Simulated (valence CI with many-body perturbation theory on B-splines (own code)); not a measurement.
**Energy levels of Rf XCI**

Calculated by valence CI with perturbative core correlation (CI+MBPT): four valence electrons over a frozen Dirac-Fock core [Ne], a basis of 11 s, 11 p, 10 d, 8 f, 5 g, 2 h functions for each j, with the one-electron correlation potential Σ1 (screened to all orders), the two-electron term Σ2, the three-electron term Σ3, Breit, model QED; selected single and double excitations, second order for the rest, scaled by the run's own slope (own B-spline code, finite nucleus).

The last digits are not significant, and no measured levels were compared; by estimate large intervals hold to a few tenths of a per cent, small ones and those within an open d or f shell to about a per cent. Among the levels kept, up to 670 cm⁻¹ of a level comes from second order outside the variational space, and about a tenth of that is noise between levels of different J, which matters for small intervals.

Levels 1 to 45 of 171, with energies above the lowest level, (3s^2 3p1/2^2) J=0. "Leading %" is the weight of the configuration and term that name the level; weights of strongly mixed levels are sums over their largest components and can fall short. In the jj column 3d3/2^4 stands for four electrons in 3d with j = 3/2. Lifetimes count E1, E2, E3, M1 and M2 decay at the calculated energies, and are blank where another channel may lead or the interval is too uncertain; long ones can be off by a factor of two.

```csv
No.,Configuration,Term,J,E (eV),Leading %,g,Second component,Lifetime,Leading jj
1,3s²3p²,³P,0,0.0,67,,33 % 3s²3p² ¹S,,3s^2 3p1/2^2 (100 %)
2,3s²3p²,³P,1,1966.6,100,1.475,,23.7 ps,3s^2 3p1/2 3p3/2 (100 %)
3,3s²3p²,¹D,2,1979.1,66,1.137,34 % 3s²3p² ³P,255 ps,3s^2 3p1/2 3p3/2 (100 %)
4,3s3p³,³P°,2,2268.9,48,1.459,23 % 3s3p³ ⁵S°,13.4 ps,3s 3p1/2^2 3p3/2 (96 %)
5,3s3p³,¹P°,1,2301.0,22,1.022,20 % 3s3p³ ³D°,108 fs,3s 3p1/2^2 3p3/2 (68 %)
6,3s²3p3d,³F°,2,2306.0,73,0.753,19 % 3s²3p3d ¹D°,34.0 ps,3s^2 3p1/2 3d3/2 (97 %)
7,3s²3p3d,³D°,1,2390.4,35,0.912,22 % 3s²3p3d ¹P°,7.25 fs,3s^2 3p1/2 3d3/2 (68 %)
8,3s3p²3d,³D,1,2616.3,48,0.460,33 % 3s3p²3d ⁵F,7.16 ps,3s 3p1/2^2 3d3/2 (100 %)
9,3s3p²3d,³D,2,2628.7,30,1.081,15 % 3s3p²3d ³F,6.81 ps,3s 3p1/2^2 3d3/2 (100 %)
10,3s²3p3d,³P°,2,2726.4,48,1.265,35 % 3s²3p3d ³D°,464 fs,3s^2 3p1/2 3d5/2 (99 %)
11,3s²3p3d,³F°,3,2730.7,46,1.083,31 % 3s²3p3d ¹F°,564 fs,3s^2 3p1/2 3d5/2 (100 %)
12,3s3p²3d,³D,3,3029.8,39,1.311,16 % 3s3p²3d ⁵D,550 fs,3s 3p1/2^2 3d5/2 (100 %)
13,3s3p²3d,³D,2,3053.1,26,1.031,23 % 3s3p²3d ³F,518 fs,3s 3p1/2^2 3d5/2 (100 %)
14,3s²3p²,³P,2,3960.1,66,1.302,34 % 3s²3p² ¹D,5.74 ps,3s^2 3p3/2^2 (99 %)
15,3s²3p²,¹S,0,3991.4,66,,32 % 3s²3p² ³P,7.17 ps,3s^2 3p3/2^2 (99 %)
16,3s3p³,³D°,2,4216.0,50,1.494,43 % 3s3p³ ⁵S°,79.9 fs,3s 3p1/2 3p3/2^2 (94 %)
17,3s3p³,³D°,3,4247.0,94,1.290,,117 fs,3s 3p1/2 3p3/2^2 (94 %)
18,3s3p³,³P°,0,4257.7,76,,24 % 3s²3p3d ³P°,85.1 fs,3s 3p1/2 3p3/2^2 (76 %)
19,3s3p³,¹D°,2,4276.0,44,1.104,21 % 3s²3p3d ³D°,39.4 fs,3s 3p1/2 3p3/2^2 (58 %)
20,3s3p³,³P°,1,4281.6,22,1.218,20 % 3s²3p3d ³P°,60.0 fs,3s 3p1/2 3p3/2^2 (65 %)
21,3s3p³,³P°,1,4306.9,35,1.305,26 % 3s3p³ ³S°,11.3 fs,3s 3p1/2 3p3/2^2 (99 %)
22,3s²3p3d,³F°,3,4333.2,49,1.054,38 % 3s²3p3d ¹F°,17.1 fs,3s^2 3p3/2 3d3/2 (95 %)
23,3s²3p3d,³P°,0,4352.8,76,,24 % 3s3p³ ³P°,10.4 fs,3s^2 3p3/2 3d3/2 (76 %)
24,3s²3p3d,³P°,1,4353.3,35,1.130,26 % 3s²3p3d ³D°,7.87 fs,3s^2 3p3/2 3d3/2 (65 %)
25,3s3p³,¹D°,2,4356.7,33,1.039,28 % 3s²3p3d ³D°,6.54 fs,3s^2 3p3/2 3d3/2 (52 %)
26,3s3p²3d,⁵F,2,4539.1,36,1.070,16 % 3s3p²3d ³F,443 fs,3s 3p1/2 3p3/2 3d3/2 (89 %)
27,3s3p²3d,⁵D,0,4546.4,77,,14 % 3s3p²3d ³P,2.14 ps,3s 3p1/2 3p3/2 3d3/2 (97 %)
28,3s3p²3d,⁵D,1,4549.4,47,1.076,24 % 3s3p²3d ⁵F,568 fs,3s 3p1/2 3p3/2 3d3/2 (100 %)
29,3s3p²3d,⁵F,3,4558.4,39,1.093,36 % 3s3p²3d ³F,492 fs,3s 3p1/2 3p3/2 3d3/2 (99 %)
30,3s3p²3d,³G,4,4585.6,33,1.113,23 % 3s3p²3d ¹G,5.00 ps,3s 3p1/2 3p3/2 3d3/2 (99 %)
31,3p⁴,³P,2,4588.3,32,1.250,16 % 3p⁴ ¹D,55.5 fs,3s 3p1/2 3p3/2 3d3/2 (50 %)
32,3s3p²3d,³F,2,4603.9,48,0.899,12 % 3s²3d² ³F,36.5 fs,3s 3p1/2 3p3/2 3d3/2 (82 %)
33,3p⁴,¹S,0,4613.3,35,,18 % 3p⁴ ³P,48.9 fs,3p1/2^2 3p3/2^2 (54 %)
34,3s3p²3d,³D,3,4620.6,26,1.101,22 % 3s3p²3d ¹F,15.0 fs,3s 3p1/2 3p3/2 3d3/2 (100 %)
35,3s3p²3d,³P,1,4629.1,23,1.320,16 % 3s3p²3d ⁵P,14.1 fs,3s 3p1/2 3p3/2 3d3/2 (99 %)
36,3s3p²3d,³G,3,4632.0,29,1.045,18 % 3s3p²3d ³F,14.2 fs,3s 3p1/2 3p3/2 3d3/2 (99 %)
37,3s3p²3d,³D,1,4634.0,43,1.050,16 % 3s3p²3d ⁵P,13.3 fs,3s 3p1/2 3p3/2 3d3/2 (100 %)
38,3s3p²3d,³D,2,4642.0,17,1.224,12 % 3p⁴ ³P,9.53 fs,3s 3p1/2 3p3/2 3d3/2 (80 %)
39,3s²3d²,³F,2,4673.1,22,0.979,20 % 3s3p²3d ³F,7.23 fs,3s 3p1/2 3p3/2 3d3/2 (48 %)
40,3s3p²3d,³D,1,4680.9,35,0.993,28 % 3s3p²3d ¹P,6.97 fs,3s 3p1/2 3p3/2 3d3/2 (99 %)
41,3s²3p3d,³F°,4,4684.7,99,1.222,,14.5 ps,3s^2 3p3/2 3d5/2 (99 %)
42,3s²3d²,³P,0,4686.4,25,,24 % 3p⁴ ¹S,8.88 fs,3s^2 3d3/2^2 (38 %)
43,3s²3p3d,¹D°,2,4701.8,45,1.193,43 % 3s²3p3d ³P°,633 fs,3s^2 3p3/2 3d5/2 (99 %)
44,3s²3p3d,³D°,3,4730.1,68,1.203,30 % 3s²3p3d ¹F°,278 fs,3s^2 3p3/2 3d5/2 (98 %)
45,3s²3d²,³F,2,4733.4,32,0.891,16 % 3s3p²3d ³F,4.82 fs,3s 3p1/2 3p3/2 3d3/2 (48 %)
```

The ionisation energy to 3s²3p ²P°1/2 of the next ion comes out as 15754 eV (NIST: 15800 ± 300 eV (theoretical)). All 171 levels together are meant to be complete up to 7257.8 eV.

The run behind this took 1.9 min of wall time on one thread of Arm Neoverse V2. The host was shared with other jobs, which can slow a run.
